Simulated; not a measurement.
A set of 12 reactions (ligand exchange), with CCSD(T)/CBS values in kJ/mol:

| reaction | ΔE |
| --- | --- |
| `C#CB[SiH2]C` + `C=N` → `C#CBN=C` + `C[SiH3]` | -120.3 |
| `[SH][GaH2]` + `NBO` → `OB[NH][GaH2]` + H₂S | 63.0 |
| `C=C[SiH](O)[SiH](O)O` + `O[Si](O)(F)F` → `O[SiH](O)O[Si](O)(F)F` + `C=C[SiH2]O` | -161.5 |
| `C[Si@H](O)N[Si@@H](O)F` + `O[SiH2]O` → `C[SiH](O)O[SiH2]O` + `N[SiH](O)F` | -51.9 |
| `FC[SiH2]CS` + `[NH2][AlH2]` → `FC[SiH2][NH][AlH2]` + CH₃SH | -81.7 |
| `N[SiH](N)[SiH3]` + `O[Si](O)(F)O[SiH3]` → `O[Si](F)(O[SiH3])O[SiH3]` + `N[SiH2]N` | -111.9 |
| `C[N]=[Mo]([CH3])([OH])=[N]C` + CH₃OH → `C[N]=[Mo]([OH])(=[N]C)[O]C` + CH₄ | -101.4 |
| `B[Si](C)(F)S` + `BO` → `BO[Si](C)(F)S` + BH₃ | -116.2 |
| `C[SiH2][GaH][Cl]` + `CN[SiH3]` → `C[SiH2]N(C)[SiH3]` + `[Cl][GaH2]` | -39.8 |
| `N=[CH][AlH2]` + `[F][Al]([F])[SH]` → `[F][Al]([F])[S][AlH2]` + `C=N` | -162.0 |
| `[F][Mg][SH]` + HBr → `[F][Mg][Br]` + H₂S | -75.0 |
| `F[Si]([SiH3])([SiH3])Cl` + `CO[Si](O)(O)O` → `CO[Si](O)(O)O[SiH3]` + `F[SiH]([SiH3])Cl` | -112.9 |

Program: an electronic-structure code. Geometries: PBE0-D4/def2-TZVP. ΔE: electronic, gas phase. CBS: MP2 limit from def2 TZ/QZ plus the TZ coupled-cluster correction, frozen cores. This one scheme is used for every species. Functionals use def2-TZVPP. B3LYP here is the variant with VWN-RPA as its local correlation; programs differ in this. def2 core potentials past Kr. For Br, Ga, Mg, Mo outer-core shells are correlated without core-valence functions, which leaves a few kJ/mol of doubt a bond. Scalar relativity is left out up to krypton. Each species was taken in one conformer, which may not be the lowest. Close contacts that the SMILES don't draw, and that count in the energies: Ga···O 2.21 Å in `OB[NH][GaH2]`; Al···F 2.01 Å in `FC[SiH2][NH][AlH2]`; S···B 2.10 Å in `B[Si](C)(F)S`; Al···F 1.99 Å in `[F][Al]([F])[S][AlH2]`.

(1) Give the mean, mean absolute and largest difference (level minus CCSD(T)/CBS, kJ/mol) for: r2SCAN-D4, B3LYP-D4, ωB97X-V, B2PLYP, PBE, r2SCAN, HF/def2-TZVPP, MP2/def2-TZVPP, SCS-MP2/def2-TZVPP, CCSD/def2-TZVPP, CCSD(T)/def2-TZVPP, HF/def2-QZVPP, HF/CBS(def2), MP2/CBS(def2). (Best estimate.)

The largest T1 diagnostic in the set is 0.020, for `C[N]=[Mo]([CH3])([OH])=[N]C` (customary mark 0.02).

CCSD(T)/CBS is a level of theory with its own doubt, and the functionals carry their triple-zeta basis error, so these figures describe this set and don't rank the functionals.

Results:

(1) The program gave:
| level | mean | mean absolute | largest |
| --- | --- | --- | --- |
| r2SCAN-D4 | 1.8 | 7.2 | 22.0 |
| B3LYP-D4 | 0.9 | 5.1 | -14.0 |
| ωB97X-V | 0.7 | 2.4 | -7.7 |
| B2PLYP | -1.5 | 4.8 | -11.9 |
| PBE | 16.8 | 19.6 | 56.6 |
| r2SCAN | 2.1 | 7.5 | 22.8 |
| HF/def2-TZVPP | -15.6 | 19.3 | -73.8 |
| MP2/def2-TZVPP | -3.7 | 4.4 | -8.6 |
| SCS-MP2/def2-TZVPP | -5.9 | 6.4 | -13.2 |
| CCSD/def2-TZVPP | -2.2 | 3.6 | -10.5 |
| CCSD(T)/def2-TZVPP | -0.5 | 1.6 | -5.6 |
| HF/def2-QZVPP | -17.1 | 20.8 | -76.5 |
| HF/CBS(def2) | -17.3 | 21.0 | -76.8 |
| MP2/CBS(def2) | -3.2 | 3.7 | -8.0 |

Wall-clock times of runs on species here (2 to 18 atoms): PBE0-D4/def2-TZVPP single point (46 runs), 0.25 to 6 s each on 2 to 4 threads, plus one NVIDIA H100 GPU for 10 of the runs; r2SCAN-D4/def2-TZVPP single point (46 runs), 0.45 to 10 s each on 2 to 4 threads, plus one NVIDIA H100 GPU for 10 of the runs; wB97X-V/def2-TZVPP single point (46 runs), 0.45 to 16 s each on 2 to 4 threads, plus one NVIDIA H100 GPU for 10 of the runs; CCSD(T)/def2-QZVPP single point (15 runs), 4.3 to 87 s each on 2 to 4 threads, plus one NVIDIA H100 GPU for 4 of the runs; MP2/def2-QZVPP single point (30 runs), 3.5 to 43 s each on 2 to 4 threads, plus one NVIDIA H100 GPU for 10 of the runs; PBE0-D4/def2-TZVP vibrational analysis (33 runs), 1.7 s to 4.2 min each on 2 to 4 threads, plus one NVIDIA H100 GPU for one of the runs. They ran on various AMD EPYC, Arm Neoverse and Intel Xeon processors (where recorded). Some hosts and some GPUs were shared, so the times are rough. The program was a development build.
